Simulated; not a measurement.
Reaction (formal exchange of groups at a C–N bond): `C/N=C\[SiH3]` + `c1ccoc1` → `Cc1ccco1` + `N=C[SiH3]`

Calculated with an electronic-structure code (gas phase, PBE0-D4/def2-TZVP geometries, no zero-point term in ΔE). CCSD(T)/CBS is the MP2 limit (def2-TZVPP, def2-QZVPP) plus CCSD(T) − MP2 in def2-TZVPP, frozen cores. Each species was taken in one conformer, which may not be the lowest.

```json
{"species": "`C/N=C\\[SiH3]`", "MP2/def2-SVP energy (Eh)": "-423.50090"}
{"species": "`c1ccoc1`", "MP2/def2-SVP energy (Eh)": "-229.15821"}
{"species": "`Cc1ccco1`", "MP2/def2-SVP energy (Eh)": "-268.31672"}
{"species": "`N=C[SiH3]`", "MP2/def2-SVP energy (Eh)": "-384.35835"}
```

**Question.** Work out ΔE.

**Answer.** ΔE = (-268.31672) + (-384.35835) − (-423.50090) − (-229.15821) = -0.01596 Eh = -10.0 kcal/mol. CCSD(T)/CBS gives -9.6 kcal/mol.

**Question.** What do rigid-rotor, harmonic-oscillator terms from PBE0-D4/def2-TZVP frequencies (298.15 K, 1 bar) make of the CCSD(T)/CBS value? (Best estimate.)

**Answer.** Computed: ΔZPE = -0.2 kcal/mol, ΔH = -9.6 kcal/mol, ΔS = 10 J/(mol·K), ΔG = -10.3 kcal/mol.

Largest T1 diagnostic among the species: 0.013.

In def2-TZVPP, CCSD(T) changes the Hartree–Fock value by +1.6 kcal/mol (the triples alone add +0.4 kcal/mol) and MP2 changes it by +1.2 kcal/mol. From PBE to PBE0 (25 % exact exchange), in def2-TZVPP and without D4, ΔE moves by −1.0 kcal/mol. Leaving LDA and LC-ωPBE aside and taking each functional with its dispersion term where it has one, the values, not all of them listed here, spread over 1.8 kcal/mol, from BHLYP-D4 to revPBE-D4. LDA lies +0.9 kcal/mol from PBE without D4.

Wall-clock times of runs on species here (8 to 12 atoms): revPBE-D4/def2-TZVPP single point (4 runs), 1.2 to 4.6 s each on 2 threads; PBE0-D4/def2-TZVP vibrational analysis (4 runs), 52 s to 4.6 min each on 2 threads, plus one NVIDIA H100 GPU for one of the runs. They ran on various AMD EPYC and Arm Neoverse processors (where recorded). Some hosts and some GPUs were shared with other jobs. The program was a development build.
